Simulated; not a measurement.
Born–Oppenheimer molecular dynamics of CH9BN2O (14 atoms, charge 0, multiplicity 1). It starts at the highest image of a converged band. Of that band: The profile has 2 maxima (images 5, 7) with wells between them (image 6): this band takes more than one step, which may be the mechanism or a detour left from its start path. Neighbouring images differ by up to 2.6 eV, so the band resolves the path poorly. A vibrational analysis at the climbing image gives one clearly imaginary mode, 1257i cm⁻¹: a first-order saddle point.

Level of theory: RKS revPBE-D4/6-31G*.

```yaml
ensemble: NVE (velocity Verlet)
time_step: 0.5 fs
steps_asked: 200
starting_velocities_drawn_for: 300 K
seed: 2246
```

Frames 1 fs apart, positions in Å, forces in eV/Å.

Velocities at 65 fs (Å/ps):

```
B 1.00 4.88 3.64
C -2.60 26.62 26.55
H -40.14 40.28 12.91
H 6.16 5.36 7.74
H -11.73 -6.89 37.43
N 0.95 -5.39 -1.69
H 9.85 -0.56 -8.53
H 12.74 -21.06 -0.22
O -1.69 -7.41 -8.47
H 1.92 -15.11 11.97
N 7.05 -14.62 -20.21
H -6.97 -5.12 -4.23
H -8.39 -12.96 -33.07
H -27.53 42.06 59.36
```

```xyz
14
Properties=species:S:1:pos:R:3:forces:R:3 time_fs=65 energy_less_start_eV=-1.772 T=1445
B 0.123 -1.137 -0.363 1.21 -1.87 -1.72
C -0.581 1.274 2.924 0.45 -2.79 2.38
H -1.262 2.058 2.909 -1.93 1.63 -0.31
H 0.372 1.737 3.085 1.19 0.20 -0.01
H -0.589 0.663 2.018 -0.08 -0.08 -0.11
N 1.212 -0.264 -0.694 -0.58 0.18 0.42
H 1.003 0.705 -0.552 -0.03 0.97 -0.25
H 2.198 -0.443 -0.580 0.23 -0.39 0.25
O -1.150 -0.729 -0.837 -0.56 -0.92 1.87
H -1.842 -1.291 -0.360 0.80 0.77 -0.84
N 0.478 -2.603 -0.133 1.93 1.87 1.20
H -0.266 -3.075 0.304 -1.66 -1.27 0.57
H 1.302 -2.782 0.554 -1.34 0.66 -1.47
H -0.805 0.625 3.902 0.37 1.04 -2.00
14
Properties=species:S:1:pos:R:3:forces:R:3 time_fs=66 energy_less_start_eV=-1.849 T=1493
B 0.125 -1.133 -0.360 1.06 -2.22 -1.86
C -0.583 1.300 2.952 -0.88 -1.79 2.25
H -1.309 2.105 2.921 -0.52 0.32 -0.31
H 0.384 1.743 3.093 0.99 0.28 0.03
H -0.602 0.656 2.055 -0.12 0.12 0.17
N 1.213 -0.269 -0.695 0.10 0.39 0.53
H 1.013 0.709 -0.562 0.06 0.69 -0.28
H 2.211 -0.465 -0.579 -0.43 -0.21 0.17
O -1.152 -0.737 -0.845 -0.54 -0.99 2.06
H -1.836 -1.302 -0.352 0.85 0.85 -0.95
N 0.486 -2.616 -0.153 0.35 1.74 1.14
H -0.280 -3.086 0.302 -0.81 -0.74 0.10
H 1.287 -2.792 0.514 -0.65 0.49 -0.88
H -0.831 0.672 3.952 0.52 1.06 -2.17
14
Properties=species:S:1:pos:R:3:forces:R:3 time_fs=67 energy_less_start_eV=-1.861 T=1500
B 0.127 -1.131 -0.359 0.85 -2.47 -2.00
C -0.587 1.324 2.981 -1.63 -0.66 1.80
H -1.362 2.154 2.929 0.76 -0.77 -0.27
H 0.405 1.752 3.101 0.43 0.21 0.01
H -0.615 0.650 2.094 -0.14 0.32 0.39
N 1.214 -0.274 -0.696 0.58 0.80 0.64
H 1.023 0.719 -0.575 0.18 0.16 -0.32
H 2.220 -0.490 -0.577 -0.90 -0.02 0.11
O -1.154 -0.745 -0.852 -0.14 -0.77 1.98
H -1.822 -1.305 -0.353 0.53 0.63 -0.79
N 0.494 -2.629 -0.172 -1.88 1.60 0.78
H -0.302 -3.104 0.301 0.26 -0.11 -0.48
H 1.267 -2.797 0.467 0.52 0.18 0.13
H -0.851 0.730 3.981 0.59 0.88 -1.97
14
Properties=species:S:1:pos:R:3:forces:R:3 time_fs=68 energy_less_start_eV=-1.753 T=1432
B 0.131 -1.132 -0.360 0.61 -2.62 -2.14
C -0.591 1.348 3.012 -1.69 0.31 1.02
H -1.408 2.197 2.935 1.59 -1.37 -0.21
H 0.430 1.763 3.109 -0.28 0.08 -0.02
H -0.629 0.647 2.137 -0.15 0.48 0.51
N 1.215 -0.278 -0.697 0.75 1.23 0.70
H 1.035 0.731 -0.590 0.28 -0.38 -0.34
H 2.221 -0.515 -0.573 -1.03 0.11 0.07
O -1.156 -0.753 -0.857 0.59 -0.28 1.64
H -1.803 -1.303 -0.362 -0.11 0.13 -0.37
N 0.500 -2.641 -0.191 -3.95 1.65 0.13
H -0.321 -3.123 0.295 1.06 0.33 -0.88
H 1.252 -2.801 0.420 1.81 -0.17 1.23
H -0.866 0.795 3.991 0.53 0.49 -1.35
14
Properties=species:S:1:pos:R:3:forces:R:3 time_fs=69 energy_less_start_eV=-1.636 T=1358
B 0.134 -1.134 -0.362 0.38 -2.66 -2.27
C -0.597 1.372 3.043 -1.28 1.18 -0.18
H -1.439 2.227 2.939 2.01 -1.56 -0.15
H 0.453 1.775 3.117 -0.89 -0.02 -0.02
H -0.645 0.649 2.184 -0.13 0.54 0.51
N 1.217 -0.282 -0.697 0.60 1.49 0.70
H 1.050 0.740 -0.609 0.31 -0.73 -0.32
H 2.212 -0.539 -0.569 -0.81 0.17 0.07
O -1.158 -0.762 -0.862 1.46 0.35 1.14
H -1.786 -1.299 -0.374 -0.90 -0.51 0.19
N 0.504 -2.651 -0.209 -4.83 1.73 -0.15
H -0.330 -3.138 0.281 1.45 0.53 -1.03
H 1.254 -2.806 0.385 2.33 -0.35 1.71
H -0.876 0.865 3.989 0.30 -0.14 -0.20
14
Properties=species:S:1:pos:R:3:forces:R:3 time_fs=70 energy_less_start_eV=-1.617 T=1345
B 0.138 -1.139 -0.367 0.16 -2.60 -2.35
C -0.604 1.397 3.075 -0.61 1.95 -1.70
H -1.450 2.242 2.942 2.09 -1.45 -0.11
H 0.467 1.787 3.124 -1.28 -0.07 0.01
H -0.663 0.655 2.236 -0.11 0.47 0.39
N 1.219 -0.285 -0.697 0.20 1.50 0.64
H 1.067 0.741 -0.631 0.27 -0.79 -0.27
H 2.195 -0.561 -0.564 -0.30 0.13 0.09
O -1.159 -0.771 -0.865 2.06 0.78 0.77
H -1.777 -1.300 -0.384 -1.42 -0.95 0.59
N 0.505 -2.661 -0.228 -3.94 1.73 0.34
H -0.326 -3.149 0.258 1.41 0.48 -0.92
H 1.278 -2.815 0.366 1.55 -0.26 1.15
H -0.884 0.934 3.985 -0.07 -0.91 1.38
14
Properties=species:S:1:pos:R:3:forces:R:3 time_fs=71 energy_less_start_eV=-1.684 T=1388
B 0.143 -1.146 -0.373 -0.02 -2.47 -2.38
C -0.611 1.423 3.105 0.05 2.25 -2.86
H -1.442 2.243 2.943 1.82 -1.04 -0.11
H 0.468 1.798 3.132 -1.38 -0.04 0.06
H -0.681 0.666 2.292 -0.08 0.29 0.17
N 1.222 -0.286 -0.696 -0.31 1.23 0.55
H 1.088 0.736 -0.655 0.18 -0.55 -0.19
H 2.176 -0.583 -0.558 0.34 0.03 0.14
O -1.159 -0.779 -0.869 1.98 0.70 0.83
H -1.781 -1.310 -0.389 -1.28 -0.86 0.51
N 0.503 -2.669 -0.246 -1.95 1.79 1.05
H -0.309 -3.156 0.226 0.94 0.19 -0.57
H 1.315 -2.826 0.357 0.10 -0.04 0.11
H -0.892 0.994 3.995 -0.41 -1.48 2.70
14
Properties=species:S:1:pos:R:3:forces:R:3 time_fs=72 energy_less_start_eV=-1.794 T=1458
B 0.147 -1.156 -0.382 -0.17 -2.29 -2.37
C -0.618 1.451 3.132 0.46 1.58 -2.67
H -1.417 2.235 2.943 1.14 -0.27 -0.18
H 0.457 1.808 3.140 -1.15 0.07 0.11
H -0.700 0.680 2.349 -0.06 0.00 -0.09
N 1.224 -0.287 -0.695 -0.67 0.66 0.49
H 1.110 0.725 -0.681 0.07 -0.07 -0.13
H 2.160 -0.603 -0.551 0.84 -0.06 0.16
O -1.157 -0.787 -0.871 1.31 0.18 1.25
H -1.797 -1.327 -0.389 -0.57 -0.32 0.03
N 0.499 -2.676 -0.263 0.25 2.12 1.33
H -0.283 -3.160 0.188 0.06 -0.36 -0.01
H 1.354 -2.837 0.350 -1.13 0.14 -0.72
H -0.903 1.040 4.029 -0.39 -1.40 2.79
14
Properties=species:S:1:pos:R:3:forces:R:3 time_fs=73 energy_less_start_eV=-1.855 T=1496
B 0.151 -1.167 -0.393 -0.30 -2.07 -2.32
C -0.625 1.480 3.158 0.66 -0.09 -1.10
H -1.381 2.224 2.942 0.01 0.87 -0.37
H 0.435 1.820 3.150 -0.61 0.23 0.15
H -0.720 0.694 2.406 -0.02 -0.29 -0.30
N 1.225 -0.287 -0.694 -0.66 -0.10 0.50
H 1.132 0.713 -0.709 -0.04 0.48 -0.09
H 2.152 -0.625 -0.542 0.94 -0.03 0.13
O -1.155 -0.795 -0.874 0.51 -0.40 1.69
H -1.818 -1.348 -0.389 0.25 0.29 -0.49
N 0.496 -2.681 -0.280 2.08 2.62 1.17
H -0.256 -3.169 0.151 -0.96 -1.00 0.60
H 1.382 -2.847 0.336 -1.82 0.24 -1.16
H -0.918 1.073 4.089 -0.02 -0.74 1.59
14
Properties=species:S:1:pos:R:3:forces:R:3 time_fs=74 energy_less_start_eV=-1.817 T=1473
B 0.155 -1.180 -0.406 -0.42 -1.79 -2.23
C -0.632 1.510 3.183 0.72 -2.09 0.81
H -1.345 2.222 2.937 -1.28 2.10 -0.66
H 0.408 1.833 3.161 0.18 0.42 0.17
H -0.740 0.705 2.460 0.02 -0.49 -0.40
N 1.226 -0.288 -0.692 -0.28 -0.81 0.59
H 1.155 0.706 -0.737 -0.12 0.79 -0.07
H 2.152 -0.646 -0.533 0.63 0.15 0.04
O -1.153 -0.803 -0.875 -0.07 -0.77 1.91
H -1.838 -1.366 -0.394 0.84 0.69 -0.81
N 0.494 -2.685 -0.296 2.91 2.86 0.96
H -0.239 -3.187 0.119 -1.52 -1.36 0.90
H 1.394 -2.854 0.311 -1.98 0.25 -1.24
H -0.934 1.100 4.165 0.38 0.04 0.05
14
Properties=species:S:1:pos:R:3:forces:R:3 time_fs=75 energy_less_start_eV=-1.817 T=1475
B 0.158 -1.195 -0.421 -0.53 -1.45 -2.12
C -0.638 1.537 3.208 0.26 -3.35 2.07
H -1.321 2.239 2.925 -1.94 2.65 -0.80
H 0.382 1.851 3.173 0.98 0.57 0.17
H -0.759 0.712 2.510 0.07 -0.51 -0.36
N 1.228 -0.289 -0.690 0.24 -1.15 0.70
H 1.176 0.707 -0.766 -0.15 0.66 -0.04
H 2.158 -0.667 -0.522 0.12 0.40 -0.09
O -1.150 -0.811 -0.874 -0.31 -0.84 1.86
H -1.849 -1.378 -0.406 1.06 0.79 -0.86
N 0.494 -2.687 -0.311 2.33 2.47 0.95
H -0.235 -3.217 0.095 -1.17 -1.05 0.64
H 1.386 -2.860 0.275 -1.60 0.18 -1.00
H -0.946 1.126 4.240 0.62 0.63 -1.13
14
Properties=species:S:1:pos:R:3:forces:R:3 time_fs=76 energy_less_start_eV=-1.936 T=1550
B 0.161 -1.211 -0.438 -0.63 -1.02 -2.00
C -0.643 1.562 3.236 -0.81 -3.22 2.29
H -1.315 2.281 2.906 -1.46 1.98 -0.49
H 0.365 1.874 3.187 1.45 0.59 0.16
H -0.778 0.714 2.556 0.14 -0.33 -0.20
N 1.229 -0.290 -0.687 0.66 -1.08 0.74
H 1.195 0.713 -0.795 -0.19 0.15 0.02
H 2.166 -0.683 -0.513 -0.31 0.63 -0.20
O -1.148 -0.820 -0.873 -0.15 -0.61 1.56
H -1.851 -1.382 -0.426 0.89 0.58 -0.67
N 0.496 -2.687 -0.325 0.59 1.61 0.92
H -0.242 -3.257 0.078 -0.24 -0.24 0.06
H 1.364 -2.864 0.229 -0.63 0.00 -0.41
H -0.952 1.159 4.306 0.70 0.96 -1.80
```

Of the whole run (100 fs, mean temperature of the second half 1562 K): The conserved energy stayed within 0.58 meV per atom of its start (net change -0.036 meV per atom), so the integration is sound. The kinetic energy rose, since the run started high on the potential surface and went downhill. It ends in pieces (BH5N2O + CH4), so much of that is their flight and rotation, not heat. A run of 0.1 ps of so small a system gives no equilibrium averages. The orbitals stay closed-shell, which can raise the energy where a bond breaks towards radicals; this wasn't checked here.

Time of the run: 4.5 min on 2 threads of Intel(R) Xeon(R) Platinum 8488C (Sapphire Rapids), on a shared host, peak memory 0.16 GiB.
